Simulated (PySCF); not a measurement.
Members of one family of related compounds. Computed, not measured: PySCF 2.14.0, density-fitted response routines, TDDFT CAM-B3LYP/def2-SVPD, vertical, gas phase, core orbitals frozen in the response, def2 core potentials past Kr. Geometries: PBE0-D3(BJ)/def2-SVP; one conformer of each isolated species. Triplets are in the Tamm–Dancoff approximation. Atoms past krypton carry core potentials; spin–orbit coupling is left out.

**Question.** Rank by computed lowest singlet excitation energy, lowest first.
A. W(C(OH)H)(CO)5, `[O+]#[C-]->[W](<-[C-]#[O+])(<-[C-]#[O+])(<-[C-]#[O+])(<-[C-]#[O+])<-[CH-]=[OH+]`
B. W(C2H4)(CO)5, `[O+]#[C-]->[W]1(<-[C-]#[O+])(<-[C-]#[O+])(<-[C-]#[O+])(<-[C-]#[O+])<-[CH2]=[CH2]->1`
C. W(H2O)(CO)5, `[O+]#[C-]->[W](<-[OH2])(<-[C-]#[O+])(<-[C-]#[O+])(<-[C-]#[O+])<-[C-]#[O+]`
D. W(SbH3)(CO)5, `[O+]#[C-]->[W](<-[SbH3])(<-[C-]#[O+])(<-[C-]#[O+])(<-[C-]#[O+])<-[C-]#[O+]`

**Answer.** A (2.50 eV), C (2.68 eV), B (3.30 eV), D (3.44 eV).

| SMILES | S1 (eV) | gap (eV) | α (au) | f (S1) | first f ≥ 0.01 (nm) | HOMO (eV) | S1 mainly |
| --- | --- | --- | --- | --- | --- | --- | --- |
| [O+]#[C-]->[W](<-[C-]#[O+])(<-[C-]#[O+])(<-[C-]#[O+])(<-[C-]#[O+])<-[CH-]=[OH+] | 2.50 | 5.97 | 155.7 | 0.000 | 362 | -7.42 | H→L (99%) |
| [O+]#[C-]->[W](<-[OH2])(<-[C-]#[O+])(<-[C-]#[O+])(<-[C-]#[O+])<-[C-]#[O+] | 2.68 | 5.80 | 138.6 | 0.019 | 462 | -7.40 | H→L (90%) |
| [O+]#[C-]->[W]1(<-[C-]#[O+])(<-[C-]#[O+])(<-[C-]#[O+])(<-[C-]#[O+])<-[CH2]=[CH2]->1 | 3.30 | 6.88 | 154.0 | 0.000 | 304 | -7.67 | H→L (96%) |
| [O+]#[C-]->[W](<-[SbH3])(<-[C-]#[O+])(<-[C-]#[O+])(<-[C-]#[O+])<-[C-]#[O+] | 3.44 | 6.69 | 173.2 | 0.000 | 309 | -7.78 | H-2→L (84%) |

H and L stand for HOMO and LUMO.

- `[O+]#[C-]->[W](<-[C-]#[O+])(<-[C-]#[O+])(<-[C-]#[O+])(<-[C-]#[O+])<-[CH-]=[OH+]`: for S1 the Löwdin share of tungsten is 50% in HOMO and at most 9% in LUMO.
- `[O+]#[C-]->[W](<-[OH2])(<-[C-]#[O+])(<-[C-]#[O+])(<-[C-]#[O+])<-[C-]#[O+]`: for S1 the Löwdin share of tungsten is 50% in HOMO and 20% in LUMO.
- `[O+]#[C-]->[W]1(<-[C-]#[O+])(<-[C-]#[O+])(<-[C-]#[O+])(<-[C-]#[O+])<-[CH2]=[CH2]->1`: for S1 the Löwdin share of tungsten is 50% in HOMO and at most 9% in LUMO.
- `[O+]#[C-]->[W](<-[SbH3])(<-[C-]#[O+])(<-[C-]#[O+])(<-[C-]#[O+])<-[C-]#[O+]`: for S1 the Löwdin share of tungsten is 48% in HOMO-2 and at most 10% in LUMO.

Timing: 4 timed runs behind this (TDDFT CAM-B3LYP/def2-SVPD; inputs of 14 to 17 atoms) needed 5.2 to 34 min of wall time each, on one thread of various AMD EPYC, Arm Neoverse and Intel Xeon processors. The hosts were shared, so the times are rough.
